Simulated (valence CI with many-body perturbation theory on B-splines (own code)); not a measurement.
**Sg XCIV: electric-dipole lines**

Computed by configuration interaction combined with many-body perturbation theory (CI+MBPT): three valence electrons over a frozen Dirac-Fock core [Ne], a basis of 11 s, 11 p, 10 d, 8 f, 5 g, 2 h functions for each j, with the one-electron correlation potential Σ1 (screened to all orders), the two-electron term Σ2, the three-electron term Σ3, Breit, model QED; selected single and double excitations, second order for the rest, scaled by the run's own slope (own B-spline code, finite nucleus).

The last digits are not significant, and no measured levels were compared; by estimate large intervals hold to a few tenths of a per cent, small ones and those within an open d or f shell to about a per cent.

Lines 151 to 200 of 571 in falling wavelength, among levels below 691.41 Ry, chosen from the strongest by gf and those to the six lowest levels. Wavelengths and rates use the calculated energies. Electric multipoles are in the length gauge with retardation, E1 and E2 with the static RPA response of the core. Weak lines are less certain than strong ones. Lines between different terms over intervals too small for the method are left out, as are lines whose strength nearly cancels. The highest levels of a list are the least certain.

Levels are named by their leading jj configuration (3d3/2^4 stands for four electrons in 3d with j = 3/2), which in mixed levels can hold well under half, so a name can repeat and another be missing. Letters in brackets count levels of one name in rising energy.

```tsv
λ vac (Å)	Upper	Lower	A (s⁻¹)	log gf	Branch %
15.49	(3p1/2 3d5/2^2) J=9/2	(3p1/2 3p3/2 3d5/2) J=9/2	8.29e+11	-0.53	23.1
15.48	(3p1/2 3d5/2^2) J=5/2	(3p1/2 3p3/2 3d5/2) J=5/2 [a]	1.96e+12	-0.37	46.6
15.46	(3s 3p1/2 3d5/2) J=5/2 [b]	(3s 3p1/2 3p3/2) J=5/2	3.86e+11	-1.08	19.0
15.44	(3s 3d5/2^2) J=5/2	(3s 3p3/2 3d5/2) J=5/2 [a]	2.64e+12	-0.25	51.8
15.42	(3d3/2 3d5/2^2) J=5/2 [b]	(3p3/2 3d3/2 3d5/2) J=5/2 [b]	6.63e+11	-0.85	1.1
15.40	(3s 3d5/2^2) J=3/2	(3s 3p3/2 3d5/2) J=3/2 [a]	1.54e+12	-0.66	24.1
15.38	(3s 3p1/2 3d5/2) J=3/2	(3s 3p1/2 3p3/2) J=5/2	4.68e+10	-2.18	1.2
15.37	(3s 3d3/2 3d5/2) J=9/2	(3s 3p3/2 3d3/2) J=7/2	1.92e+12	-0.17	1.8
15.26	(3s 3d5/2^2) J=9/2	(3s 3p3/2 3d5/2) J=9/2	1.17e+12	-0.39	26.2
15.12	(3s 3p3/2 3d5/2) J=7/2 [b]	(3s 3p3/2^2) J=5/2	1.00e+12	-0.56	1.1
15.11	(3p3/2 3d5/2^2) J=7/2 [b]	(3p3/2^2 3d5/2) J=7/2	1.45e+12	-0.40	1.9
14.90	(3s 3p1/2 3d5/2) J=5/2 [b]	(3s 3p1/2 3p3/2) J=3/2 [a]	4.43e+09	-3.05	0.2
14.83	(3s 3p1/2 3d5/2) J=3/2	(3s 3p1/2 3p3/2) J=3/2 [a]	1.62e+11	-1.67	4.0
12.41	(3s 3p1/2 4d5/2) J=3/2	(3p1/2^2 4s) J=1/2	6.74e+12	-0.21	1.7
12.25	(3s 3p1/2 4d3/2) J=3/2 [b]	(3s 3p1/2 4p1/2) J=1/2 [b]	7.90e+12	-0.15	1.8
12.23	(3s^2 4f5/2) J=5/2	(3s 3p1/2 4p1/2) J=3/2	2.06e+12	-0.56	0.2
12.22	(3s 3p1/2 4d3/2) J=1/2	(3s 3p1/2 4p1/2) J=1/2 [b]	1.26e+13	-0.25	2.4
12.22	(3s 3p1/2 4p3/2) J=3/2 [b]	(3s 3p1/2 4s) J=1/2 [b]	9.02e+12	-0.09	6.3
12.19	(3s 3p1/2 4p3/2) J=1/2	(3s 3p1/2 4s) J=1/2 [b]	1.39e+13	-0.21	8.0
12.09	(3s 3p1/2 4p3/2) J=5/2	(3s 3p1/2 4s) J=3/2	1.43e+13	0.27	9.7
12.06	(3s^2 4d3/2) J=3/2	(3s^2 4p1/2) J=1/2	1.53e+13	0.13	3.5
12.04	(3s 3p1/2 4p3/2) J=3/2 [a]	(3s 3p1/2 4s) J=1/2 [a]	1.63e+13	0.15	15.8
12.02	(3s^2 4p3/2) J=3/2	(3s^2 4s) J=1/2	1.73e+13	0.17	22.8
11.97	(3s 3p1/2 4p3/2) J=3/2 [b]	(3s 3p1/2 4s) J=3/2	7.89e+12	-0.17	5.5
11.96	(3s 3p1/2 4d3/2) J=3/2 [a]	(3s 3p1/2 4p1/2) J=1/2 [a]	1.49e+13	0.11	6.0
11.90	(3s 3p1/2 4d3/2) J=3/2 [b]	(3s 3p1/2 4p1/2) J=3/2	7.42e+12	-0.20	1.7
11.90	(3s 3p1/2 4d3/2) J=5/2	(3s 3p1/2 4p1/2) J=3/2	1.34e+13	0.23	4.9
11.89	(3p1/2^2 4p3/2) J=3/2	(3p1/2^2 4s) J=1/2	9.84e+12	-0.08	3.2
11.61	(3s^2 4d5/2) J=5/2	(3s 3p1/2 4s) J=3/2	2.38e+12	-0.54	0.5
6.482	(3s^2 3p3/2) J=3/2	(3s 3p1/2^2) J=1/2	4.08e+10	-2.99	44.0
5.043	(3p3/2 3d3/2 3d5/2) J=9/2 [a]	(3s 3d3/2 3d5/2) J=7/2 [c]	5.37e+12	-0.69	4.3
5.039	(3p3/2^2 3d5/2) J=7/2	(3s 3p3/2 3d5/2) J=5/2 [b]	2.16e+13	-0.18	14.8
5.024	(3p3/2 3d3/2 3d5/2) J=7/2 [a]	(3s 3d3/2 3d5/2) J=7/2 [c]	8.05e+12	-0.61	6.3
5.009	(3p3/2 3d3/2 3d5/2) J=3/2 [a]	(3s 3d3/2 3d5/2) J=3/2 [b]	1.40e+13	-0.68	10.6
5.008	(3p3/2 3d3/2 3d5/2) J=5/2 [b]	(3s 3d3/2 3d5/2) J=3/2 [b]	1.02e+13	-0.64	7.9
5.007	(3s 3p1/2 3p3/2) J=3/2 [a]	(3s^2 3p1/2) J=1/2	6.24e+11	-2.03	92.4
5.006	(3p3/2^2 3d3/2) J=1/2	(3s 3p3/2 3d3/2) J=1/2 [b]	3.76e+13	-0.55	18.2
5.004	(3s 3p3/2 3d3/2) J=5/2 [b]	(3s^2 3d3/2) J=3/2	6.80e+12	-0.82	5.7
5.001	(3p3/2 3d5/2^2) J=5/2 [a]	(3s 3d5/2^2) J=3/2	2.37e+13	-0.27	31.6
4.991	(3p3/2^2 3d5/2) J=1/2	(3s 3p3/2 3d5/2) J=3/2 [b]	3.67e+13	-0.56	24.4
4.990	(3s 3p3/2 3d5/2) J=5/2 [a]	(3s^2 3d5/2) J=5/2	1.26e+13	-0.55	82.5
4.984	(3p3/2 3d3/2 3d5/2) J=5/2 [a]	(3s 3d3/2 3d5/2) J=5/2 [b]	2.68e+13	-0.22	20.5
4.983	(3p3/2 3d5/2^2) J=5/2 [a]	(3s 3d5/2^2) J=7/2	2.07e+13	-0.33	27.7
4.981	(3p3/2 3d3/2 3d5/2) J=5/2 [b]	(3s 3d3/2 3d5/2) J=5/2 [b]	8.69e+12	-0.71	6.7
4.979	(3p3/2 3d3/2 3d5/2) J=9/2 [a]	(3s 3d3/2 3d5/2) J=7/2 [b]	2.87e+13	0.03	23.0
4.978	(3p3/2^2 3d3/2) J=7/2	(3s 3p3/2 3d3/2) J=5/2 [c]	1.26e+14	0.57	64.1
4.977	(3p3/2 3d5/2^2) J=7/2 [a]	(3s 3d5/2^2) J=7/2	1.39e+13	-0.38	19.0
4.975	(3p3/2^2 3d5/2) J=7/2	(3s 3p3/2 3d5/2) J=7/2 [b]	1.93e+13	-0.24	13.2
4.974	(3p3/2^2 3d5/2) J=9/2	(3s 3p3/2 3d5/2) J=7/2 [b]	7.57e+13	0.45	52.7
4.974	(3p1/2 3p3/2^2) J=3/2	(3s 3p1/2 3p3/2) J=1/2	2.96e+13	-0.36	47.0
```

How does gf follow from A for the line at 11.61 Å?

gf = 1.4992 × (2J+1)_upper × A / σ², with σ = 8611178 cm⁻¹ and 2J+1 = 6: gf = 0.289.

Cost: the calculation behind this needed 55 s on one thread of Intel Xeon 6975P-C (Granite Rapids). The host was shared with other jobs.
